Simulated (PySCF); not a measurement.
Electron correlation in Es²⁺ (einsteinium, charge +2)

[Rn] 5f10 7s1, one real determinant (an excited configuration). Computed with PySCF 2.14 in cc-pVDZ-X2C (9s8p6d4f1g, 100 functions), with scalar relativity by spin-free X2C-1e. Frozen: [Xe] 4f14 5d10; 19 electrons correlated.

```
  level  correlation energy (mhartree)
   CCSD                        -591.37
    (T)                         -15.54
CCSD(T)                        -606.91
```

Diagnostics: T1 = 0.0072, D1 = 0.0267, largest double amplitude 0.101.

The real determinant used has ⟨L²⟩ near 34 against 42 for a pure I term, so it mixes terms. Spin-orbit coupling, absent here, splits the open shell strongly.

Cost of the coupled-cluster step: roughly 50 core-seconds, for 19 correlated electrons.

The reference is one real determinant that mixes LS terms of this configuration.
